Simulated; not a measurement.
Harmonic frequencies (cm⁻¹) at PBE0-D4/def2-TZVP from the program: 113, 248, 345, 452, 551, 682, 786, 841, 947, 1010, 1041, 1106, 1155, 1187, 1252, 1326, 1355, 1452, 1474, 3052, 3109, 3118, 3130, 3185.

(1) Which molecule is it?
A. `OC1=C(F)C1`
B. `FC1CC[Te]1`
C. `C[SiH2]C(F)S`
D. `C#CC(=C)C`

Answers

(1) B.

Wall times of runs on species here: PBE0-D4/def2-TZVP vibrational analysis (4 runs), 1.8 to 4.1 min each. They ran on 2 to 4 threads of Arm Neoverse V1 or Intel Xeon Platinum 8259CL (where recorded). Some shared hosts; development build.
